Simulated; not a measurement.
Isoelectronic series with 11 electrons, all held in the configuration [Ne] 3s1, which need not be the ground one along the series. Method: Dirac Kohn-Sham, BLYP, spin-unpolarised, spherical densities, finite nucleus; Fermi nuclear charge, rms radius of each element as measured or else 0.836 A^(1/3) + 0.57 fm; computed with a radial shooting solver on a logarithmic mesh with Libxc functionals. Total energies (hartree) and mean radii <r> (bohr) (* marks an orbital that is empty in some or all of the ions):

| ion | E (hartree) | 3p1/2* | 3s1/2 | 2p3/2 | 2p1/2 |
|---|---|---|---|---|---|
| Tc32+ | -3480.21543 | 0.3386 | 0.3550 | 0.1288 | 0.1244 |
| Cd37+ | -4411.95137 | 0.2949 | 0.3105 | 0.1138 | 0.1089 |
| I42+ | -5464.70995 | 0.2606 | 0.2753 | 0.1018 | 0.09645 |
| Ce47+ | -6643.4562 | 0.2328 | 0.2466 | 0.09208 | 0.08620 |
| Eu52+ | -7954.0744 | 0.2097 | 0.2228 | 0.08398 | 0.07757 |
| Er57+ | -9403.6477 | 0.1903 | 0.2026 | 0.07713 | 0.07019 |
| Ta62+ | -11000.6198 | 0.1735 | 0.1852 | 0.07126 | 0.06376 |
| Pt67+ | -12755.1608 | 0.1589 | 0.1700 | 0.06617 | 0.05809 |
| Bi72+ | -14679.5527 | 0.1461 | 0.1566 | 0.06171 | 0.05303 |
| Ra77+ | -16788.5586 | 0.1346 | 0.1446 | 0.05777 | 0.04846 |
| Np82+ | -19101.5925 | 0.1242 | 0.1338 | 0.05426 | 0.04428 |

Cost: 11 timed runs behind this took 0.07 to 0.08 s of wall time each (median 0.08 s), on one thread (processor not recorded).
